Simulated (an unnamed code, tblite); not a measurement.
Series YX3: gap (eV) at several levels, gas phase, relaxed structures; the unnamed code, xTB through tblite. Core potentials for Y in the def2 sets, no spin–orbit coupling. The structures are stationary points that may keep the symmetry of their start.

| species | state | geometry | GFN1-xTB | GFN2-xTB | PBE-D4/def2-SVP | r2SCAN-D4/def2-TZVP | PBE0-D4/def2-SVP | PBE0-D4/def2-TZVP |
| --- | --- | --- | --- | --- | --- | --- | --- | --- |
| YBr3 | singlet | r2SCAN-D4/def2-SVP | 2.33 | 0.51 | 3.46 | 4.18 | 5.47 | 5.53 |
| YCl3 | singlet | PBE-D4/def2-SVP | 2.66 | 0.81 | 3.96 | 4.78 | 6.11 | 6.20 |
| YMe3 (C3H9Y) | singlet | PBE-D4/def2-SVP | 1.96 | 0.92 | 2.73 | 3.36 | 4.57 | 4.59 |

Over the 3 species that have every level, the mean is 2.32 at GFN1-xTB, 0.75 at GFN2-xTB, 3.38 at PBE-D4/def2-SVP, 4.11 at r2SCAN-D4/def2-TZVP, 5.38 at PBE0-D4/def2-SVP, 5.44 at PBE0-D4/def2-TZVP. Orbital gaps grow with the share of exact exchange and aren't one observable across functionals.
